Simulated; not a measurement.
Reactions of CH$_{6}$F$_{2}$O$_{2}$Si$_{2}$, SMILES `O[SiH](O)C[SiH](F)F`.

Computed with an electronic-structure code on PBE0-D4/def2-TZVP structures; ΔE is electronic, products minus reactants. CCSD(T)/CBS is the MP2 limit (def2-TZVPP, def2-QZVPP) plus CCSD(T) − MP2 in def2-TZVPP, frozen cores. This one scheme is used for every species, atoms too. Functionals use def2-TZVPP. No spin–orbit coupling; open shells (•) take unrestricted orbitals. Spin–orbit coupling would lower the free atoms: a little for C, F, O, Si. Elements past krypton have def2 core potentials. Bonds to Br, Sn are less sure, by a few kJ/mol each and by 10 to 20 or more in all where they break to atoms, as the def2 sets lack core-valence functions. Scalar relativity is left out up to krypton. One conformer a species, not always the lowest.

```tsv
reaction	ωB97M-V (kJ/mol)	CCSD/CBS(def2) (kJ/mol)	PBE-D4 (kJ/mol)	r2SCAN-D4 (kJ/mol)
`O[SiH](O)C[SiH](F)F` + `F[C](F)(F)[SnH3]` → `O[SiH](O)C[SiH2]F` + `[F][SnH2][C](F)(F)F`	109	107	98	106
`O[SiH](O)C[SiH](F)F` + CH₃SH → `CS[SiH](O)O` + `C[SiH](F)F`	-47	-50	-52	-53
`O[SiH](O)C[SiH](F)F` + H₂O → `O[SiH](O)C[SiH](O)F` + H–F	24	27	23	26
`O[SiH](O)C[SiH](F)F` → C• + 2 F• + 6 H• + 2 O• + 2 Si•	5237	5179	5262	5230
`O[SiH](O)C[SiH](F)F` + H₂ → `C[SiH](O)O` + `F[SiH2]F`	9	-1	11	12
`O[SiH](O)C[SiH](F)F` + `C=C[SiH2]S` → `C=C[SiH2]S[SiH](F)F` + `C[SiH](O)O`	-47	-48	-51	-51
`O[SiH](O)C[SiH](F)F` + `C[SiH](O)O` → `C[SiH](O)O[SiH](O)O` + `C[SiH](F)F`	-124	-130	-111	-126
`O[SiH](O)C[SiH](F)F` + HBr → `O[SiH](O)Br` + `C[SiH](F)F`	-88	-93	-87	-91
`O[SiH](O)C[SiH](F)F` + NH₃ → `NC[SiH](O)O` + `F[SiH2]F`	123	121	120	127
`O[SiH](O)C[SiH](F)F` → `F[Si]F` + `C[SiH](O)O`	156	165	156	183
```

**Question.** Give the CCSD(T)/CBS values in the same order. (Estimate.)

**Answer.** Computed: 106, -51, 25, 5253, 5, -49, -127, -91, 122, 167 kJ/mol.

Largest T1 diagnostic: 0.015, for `F[Si]F`.

Wall times of runs on species here (2 to 15 atoms): B97M-V/def2-TZVPP single point (14 runs), 0.15 to 15 s each on 2 to 4 threads; PBE0-D4/def2-TZVP relaxation (21 runs), 0.15 to 51 s each on 2 to 4 threads, plus one NVIDIA H100 GPU for 6 of the runs. They ran on various AMD EPYC, Arm Neoverse and Intel Xeon processors (where recorded). Some hosts and some GPUs were shared with other jobs. The program was a development build.
